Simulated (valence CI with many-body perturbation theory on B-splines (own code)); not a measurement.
Values are calculated unless marked as measured or tabulated.
**Sensitivity of CI+MBPT for Sg⁹⁹⁺**

Method: relativistic CI+MBPT: five valence electrons over a frozen Dirac-Fock core [He], radial functions for each j: 6 s, 6 p, 5 d, 3 f, 1 g, with the one-electron correlation potential Σ1, the two-electron term Σ2, the three-electron term Σ3, Breit, model QED; selected CI, second order for the rest, scaled by the run's own slope (own B-spline code, finite nucleus).

The last digits are not significant, and no measured levels were compared; by estimate large intervals hold to a few tenths of a per cent, small ones and those within an open d or f shell to about a per cent. Among the levels kept, up to 1700 cm⁻¹ of a level comes from second order outside the variational space, and about a tenth of that is noise between levels of different J, which matters for small intervals.

The reference run has the lowest level (2s^2 2p1/2^2 2p3/2) J=3/2 and an ionisation energy of 36063.2 eV. Its largest variational space holds 10000 state functions.

Levels are named by their leading jj configuration (3d3/2^4 stands for four electrons in 3d with j = 3/2), which in mixed levels can hold well under half, so a name can repeat and another be missing. Letters in brackets count levels of one name in rising energy.

Changed runs:
A. scale of Σ2 1 → 0.8
B. three-electron term on → off
C. size limit of the variational space 10000 → 3000; second order for the rest on → off
D. scale of Σ1 1 → -1 (bad on purpose)

Excitation energies of the reference run in eV, and shifts in cm⁻¹:

```
                       Level  Reference       A      B      C       D
  (2s^2 2p1/2 2p3/2^2) J=3/2       8198    -246  +2158  +5692  -12580
  (2s^2 2p1/2 2p3/2^2) J=5/2       8213    -318  +2507  +1609  -12570
  (2s^2 2p1/2 2p3/2^2) J=1/2       8316    -378  +2794   +345  -12594
  (2s 2p1/2^2 2p3/2^2) J=5/2       8813    +892  +3488  +3099    +200
  (2s 2p1/2^2 2p3/2^2) J=1/2       8998    +970  +4436   +419    +175
  (2s 2p1/2^2 2p3/2^2) J=3/2       9000   +1301  +5301  +5849    +187
        (2s^2 2p3/2^3) J=3/2      16562    -452  +4324  +2522  -25174
(2s 2p1/2 2p3/2^3) J=3/2 [a]      17080    +284  +4688  +1791  -12431
    (2s 2p1/2 2p3/2^3) J=5/2      17119    +424  +5129  +4083  -12400
(2s 2p1/2 2p3/2^3) J=3/2 [b]      17254    +690  +6103  +3540  -12419
    (2s 2p1/2 2p3/2^3) J=1/2      17256    +810  +6096   +286  -12420
     (2s^2 2p1/2^2 3s) J=1/2      17389    -383  +2423  -1437   -3321
      Ionisation energy (eV)    36063.2  -0.038   +0.3   -0.6    -0.6
```

Cost: 5 timed runs behind this took 2.8 to 7.3 s of wall time each (median 6.9 s), on one thread of Arm Neoverse V2. The hosts were shared with other jobs.
